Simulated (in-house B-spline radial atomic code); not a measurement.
Ionisation energies with and without relativity, with size and susceptibility from the Dirac run. Dirac energy differences include first-order Breit, QED and recoil terms. NIST's values go from ground level to ground level; the uncertainty of those that are theory runs from under 0.1 % in few-electron ions to several per cent in heavy many-electron ones. Computed with a radial B-spline atomic code at the basis-set limit: non-relativistic Hartree-Fock and Dirac-Hartree-Fock, averages of the configuration (point nuclei without relativity, finite nuclei with it).

```tsv
ion	configuration	configuration after	ionisation non-relativistic (eV)	ionisation Dirac Breit and QED (eV)	tabulated value (eV)	tabulated kind	radius at density 0.001 (bohr)	diamagnetic susceptibility (10⁻⁶ cm³/mol)
Ac	[Rn] 6d1 7s2	[Rn] 7s2	6.057	4.277	5.380235	measured	5.625	-92.229
Th	[Rn] 6d2 7s2	[Rn] 6d1 7s2	-	5.182	6.3067	measured	5.546	-90.695
Pa	[Rn] 5f2 6d1 7s2	[Rn] 5f2 7s2	6.311	4.491	5.89	semi-empirical	5.511	-88.317
U	[Rn] 5f3 6d1 7s2	[Rn] 5f3 7s2	-	4.511	6.19405	measured	5.464	-86.526
Np	[Rn] 5f4 6d1 7s2	[Rn] 5f4 6d1 7s1	4.411	5.326	6.26554	measured	5.422	-84.829
Pu	[Rn] 5f6 7s2	[Rn] 5f6 7s1	4.207	4.932	6.02576	measured	5.328	-81.764
```

Timing: 22 timed runs behind this took 0.12 to 3.4 s of wall time each (median 1.9 s), on one thread (processor not recorded).
